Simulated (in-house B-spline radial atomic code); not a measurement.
Checks on a self-consistent run for Md LXX (Md69+), [Ne] 3s1 3p6 3d10 4s2 4p3. Method: Dirac-Hartree-Fock, average of configuration, Fermi nucleus of rms radius 5.89206 fm. Calculated with an all-electron radial atomic-structure program (B-spline basis).

```json
{"orbital": "1s1/2", "q": "2", "ε (Eh)": "-5564.84034", "<1/r>": "146.374", "<r²>": "0.000198825", "small-component weight": "0.15896"}
{"orbital": "2s1/2", "q": "2", "ε (Eh)": "-1222.46210", "<1/r>": "37.9449", "<r²>": "0.00286931", "small-component weight": "0.038336"}
{"orbital": "2p1/2", "q": "2", "ε (Eh)": "-1188.72590", "<1/r>": "37.973", "<r²>": "0.00192886", "small-component weight": "0.038584"}
{"orbital": "2p3/2", "q": "4", "ε (Eh)": "-960.98300", "<1/r>": "25.4775", "<r²>": "0.00306695", "small-component weight": "0.0313"}
{"orbital": "3s1/2", "q": "1", "ε (Eh)": "-437.78179", "<1/r>": "13.9167", "<r²>": "0.0180628", "small-component weight": "0.013824"}
{"orbital": "3p1/2", "q": "2", "ε (Eh)": "-421.94972", "<1/r>": "13.8353", "<r²>": "0.0159457", "small-component weight": "0.013793"}
{"orbital": "3p3/2", "q": "4", "ε (Eh)": "-365.18674", "<1/r>": "10.5255", "<r²>": "0.0212867", "small-component weight": "0.011782"}
{"orbital": "3d3/2", "q": "4", "ε (Eh)": "-343.50681", "<1/r>": "10.3757", "<r²>": "0.0156433", "small-component weight": "0.011549"}
{"orbital": "3d5/2", "q": "6", "ε (Eh)": "-332.56155", "<1/r>": "9.77852", "<r²>": "0.0170163", "small-component weight": "0.011076"}
{"orbital": "4s1/2", "q": "2", "ε (Eh)": "-213.40183", "<1/r>": "6.67553", "<r²>": "0.0695554", "small-component weight": "0.0064022"}
{"orbital": "4p1/2", "q": "1", "ε (Eh)": "-206.92694", "<1/r>": "6.58345", "<r²>": "0.0669443", "small-component weight": "0.0062958"}
{"orbital": "4p3/2", "q": "2", "ε (Eh)": "-187.14493", "<1/r>": "5.41857", "<r²>": "0.0821238", "small-component weight": "0.0056355"}
```

Electron-electron repulsion V_ee = 4261.8960 hartree.

**Question.** What total energy follows from the eigenvalues?

**Answer.** The eigenvalues count the repulsion twice, so E = Σqε - V_ee = -26915.834 - 4261.896 = -31177.730 hartree; the run printed -31177.730.

**Question.** Does the Dirac virial theorem hold?

**Answer.** For a point nucleus E = -2c²Σq·w, with w the small-component weight. Here Σq·w = 0.82852 and c = 137.0360, so the ratio E/(-2c²Σq·w) is 1.001947; the finite nucleus accounts for the departure from 1.

**Question.** What diamagnetic shielding (Lamb formula) and susceptibility (Langevin formula) do the radii give?

**Answer.** σ = (α²/3)Σq<1/r> = 761.128/(3·137.036²) = 13510 ppm, and χ = -0.79199×10⁻⁶·Σq<r²> = -0.5483×10⁻⁶ cm³/mol with Σq<r²> = 0.69234 bohr². Both are non-relativistic formulas without the paramagnetism of open shells; for so heavy an element the full relativistic shielding is larger by tens of per cent and can be twice as large.

The run behind this took 0.7 s of wall time on one thread (processor not recorded).
